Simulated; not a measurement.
Species: CH6AlSi, SMILES `[CH3][Al-][SiH3]` (charge -1, multiplicity 1).

Task: Give a relaxed geometry from PBE0-D3(BJ)/def2-TZVPD.

Result: Several could match; the one computed here: the end point of this relaxation (other conformers can exist; outside a Z-matrix the atoms follow the SMILES, hydrogens last).
Z-matrix (Å, degrees):
```
Si
H 1 1.5143
H 1 1.5192 2 100.83
H 1 1.5201 2 101.01 3 -103.64
Al 1 2.6107 2 119.89 3 123.55
C 5 2.0492 1 92.00 2 169.30
H 6 1.0961 5 112.54 1 176.89
H 6 1.0998 7 107.85 5 123.74
H 6 1.1003 7 107.77 8 114.43
```
